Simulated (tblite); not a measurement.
C₇H₁₃OP.
SMILES with atom numbers: `[CH:1]#[C:2][CH2:3][P@@H:4](=[O:5])[C:6]([CH3:7])([CH3:8])[CH3:9]` (hydrogens: H10 on C1; H11, H12 on C3; H13 on P4; H14, H15, H16 on C7; H17, H18, H19 on C8; H20, H21, H22 on C9)

Geometry (GFN2-xTB, Å), atoms numbered from 1 in this order:
```xyz
22
C7H13OP angstrom
C      2.848    1.062    1.573
C      2.271    0.063    1.254
C      1.598   -1.138    0.835
P      0.694   -0.976   -0.764
O      0.412   -2.286   -1.357
C     -0.799    0.107   -0.565
C     -1.316    0.296   -1.989
C     -0.446    1.445    0.066
C     -1.807   -0.668    0.274
H      3.350    1.936    1.864
H      2.323   -1.942    0.665
H      0.883   -1.481    1.591
H      1.555   -0.179   -1.529
H     -0.572    0.816   -2.594
H     -1.511   -0.673   -2.444
H     -2.236    0.879   -1.994
H      0.346    1.936   -0.498
H     -0.105    1.320    1.091
H     -1.320    2.094    0.070
H     -1.483   -0.733    1.312
H     -2.781   -0.181    0.254
H     -1.916   -1.677   -0.121
```

Level: GFN2-xTB in tblite, geometry and Hessian alike; calculated harmonic values, unscaled, isolated species. Against measured fundamentals such values can be off by several per cent, at times by over 20. Modes of hydrogen on phosphorus can be 10 to 20 % off. One conformer, not necessarily the lowest.

Harmonic wavenumbers (cm⁻¹): 30.4, 71.6, 112.8, 162.6, 185.4, 190.6, 216.8, 238.3, 255.3, 290.1, 294.5, 327.9, 350.5, 377.4, 391.7, 439.4, 601.1, 639.4, 645.6, 727.5, 760.2, 856.6, 903.5, 935.5, 962.0, 969.4, 972.0, 1007.6, 1022.9, 1030.7, 1072.7, 1180.5, 1212.0, 1234.8, 1249.5, 1276.1, 1387.8, 1401.0, 1405.7, 1424.9, 1480.0, 1482.6, 1484.7, 1496.0, 1497.8, 1500.9, 2239.9, 2291.5, 2907.6, 2920.3, 3000.5, 3009.0, 3012.8, 3013.6, 3017.1, 3022.4, 3023.4, 3025.6, 3037.1, 3401.1.

A = 1882, B = 1092, C = 853.6 MHz; mass 144.070 u (most abundant isotopes); point group C1, symmetry number 1.

Task: Zero-point energy?

Result: Half the sum of the wavenumbers: 39339 cm⁻¹ = 470.60 kJ/mol.

Task: Give the ideal-gas entropy at 298.15 K and 1 bar in the rigid-rotor, harmonic-oscillator model (classical rotation).

Result: Translation 170.84, rotation 123.83, vibration 154.81: S = 449.5 J/(mol K).

Task: And Cp and H(298.15 K) − H(0)?

Result: Cp = 192.93 J/(mol K), of which vibrations give 159.68 (their classical limit is 60 R = 498.9); H(298.15 K) − H(0) = 34.56 kJ/mol without the zero-point energy, 24.65 from vibrations.

Task: Blend soft modes into free rotors: weight 1/[1 + (100 cm⁻¹/ν̃)⁴] for the oscillator and the rest for a rotor with moment μB/(μ + B), μ = h/(8π²ν), B = 10⁻⁴⁴ kg m². What vibrational entropy results?

Result: 143.72 J/(mol K) in place of 154.81, which changes −T·S at 298.15 K by +3.31 kJ/mol.

Task: Which modes carry the vibrational entropy at 298.15 K?

Result: 30.4 cm⁻¹: 24.28; 71.6 cm⁻¹: 17.19; 112.8 cm⁻¹: 13.47; 162.6 cm⁻¹: 10.54; 185.4 cm⁻¹: 9.51; 190.6 cm⁻¹: 9.30 J/(mol K); the other 54 give 70.51 together.

Task: How do the functions run with temperature in this model?

Result: 
```
T (K)  S (J/(mol K))  Cp (J/(mol K))  H − H(0) (kJ/mol)  G − H(0) (kJ/mol)  ln q(vib)
  100          300.9            91.3               5.84             -24.25       2.10
  200          382.3           146.5              17.89             -58.56       5.37
  300          450.7           193.8              34.92            -100.28       8.74
  500          570.0           276.6              82.35            -202.65      15.24
  800          719.6           359.5             178.79            -396.87      24.28
 1000          804.0           396.7             254.59            -549.40      29.80
```

q(vib) and H(0) count from the zero-point level.

Hindered rotation and anharmonicity are outside this model. Other conformers, if any are populated, would add a mixing term that is left out. The structure is chiral; the term R ln 2 for an equal mix with its mirror image is left out.
